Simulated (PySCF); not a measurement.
Two-component Hartree-Fock for Cf⁵³⁺ (californium, charge +53)

Start: [Kr] 4d9; 4d3/2 filled at m_j = -3/2, -1/2, +1/2, +3/2; 4d5/2 filled at m_j = -3/2, -1/2, +1/2, +3/2, +5/2. Calculated with PySCF 2.14 in an uncontracted even-tempered set (16 s from 8.3 bohr⁻², ratio 2.8; 14 p from 11 bohr⁻², ratio 2.8; 9 d from 11 bohr⁻², ratio 2.8; 3 f from 46 bohr⁻², ratio 3): generalised Hartree-Fock with the X2C-1e Hamiltonian and a Gaussian nucleus; one run each with spin-orbit coupling (SO) switched off, then screened by Boettger's factors.

```csv
spinor shell,electrons,"ε, spin-free (eV)","ε, screened SO (eV)",weight of nominal j (screened SO),"rms radius, screened SO (bohr)"
1s1/2,2,-138558.7,-138439.2,1.000,0.0138
2s1/2,2,-28929.3,-28890.8,1.000,0.0561
2p1/2,2,-24057.9,-27992.2,1.000,0.0467
2p3/2,4,-24057.9,-22730.3,1.000,0.0571
3s1/2,2,-9503.8,-9490.8,1.000,0.142
3p1/2,2,-8144.3,-9085.7,1.000,0.135
3d3/2,4,-7058.6,-7204.6,1.000,0.133
3d5/2,6,-7058.6,-6953.5,1.000,0.138
4s1/2,2,-4218.7,-4214.1,1.000,0.295
4p1/2,2,-3724.2,-4032.0,1.000,0.292
4p3/2,4,-3724.2,-3614.2,1.000,0.329
4d3/2,4,-3299.8,-3346.7,0.999,0.310
4d5/2,5,-3299.8,-3265.6,0.999,0.319
```

Where does 3p3/2 lie, and what is the 3p spin-orbit splitting (screened SO)?

At -7813.8 eV, 1271.9 eV above 3p1/2.

```json
{"quantity": "E (hartree)", "spin-free": "-30883.60176", "screened SO": "-31017.73377"}
{"quantity": "M_J", "spin-free": "5/2", "screened SO": "5/2"}
{"quantity": "⟨J²⟩", "spin-free": "8.750", "screened SO": "8.750"}
{"quantity": "⟨L²⟩", "spin-free": "6.000", "screened SO": "6.319"}
{"quantity": "⟨S²⟩", "spin-free": "0.750", "screened SO": "1.069"}
```

Each row is a mean over spinors that exchange with the open shell spreads, by up to 20.139 eV (4p3/2).

Breit and QED terms are absent; they matter most for the inner s and p1/2 levels.

Densities and radii are taken from the X2C orbitals without a picture-change correction, which distorts them close to the nucleus.

Without spin-orbit coupling the j labels of p, d and f shells carry no meaning; the spin-free column gives the mean over the occupied spinors of each nl shell.
